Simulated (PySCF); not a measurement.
Someone meant to run R2SCAN/cc-pVTZ (PySCF) on H2N, charge -1, singlet, at a GFN2-xTB geometry (a state made from the parent by changing its charge) (in this run its highest filled SCF level lies above zero, so its values depend strongly on the basis, on diffuse functions most of all).

PySCF was given this input:
```python
from pyscf import gto, scf, dft

mol = gto.Mole()
mol.atom = '''
    N     0.00830871    0.14420838    0.03600876
    H    -0.83900747   -0.45692595   -0.13059056
    H     0.78084648   -0.55253269   -0.12147079
'''
mol.basis = 'cc-pvtz'
mol.verbose = 4
mol.build()

mf = dft.RKS(mol)
mf.xc = 'r2scan'
mf.kernel()
mf.analyze()
```

It wrote (shortened):

```
Traceback (most recent call last):
  File "input.py", line 11, in <module>
  File "site-packages/pyscf/gto/mole.py", line 2604, in build
  File "site-packages/pyscf/gto/mole.py", line 2392, in nelec
RuntimeError: Electron number 9 and spin 0 are not consistent
Note mol.spin = 2S = Nalpha - Nbeta, not 2S+1
```

Task: Diagnose this run.

Result: The charge was left out. The program stops before any SCF cycle: `RuntimeError: Electron number 9 and spin 0 are not consistent`. Mend: charge=-1.
```diff
 mol.basis = 'cc-pvtz'
+mol.charge = -1
 mol.build()
```
The mended run converges to -55.85577 Eh.
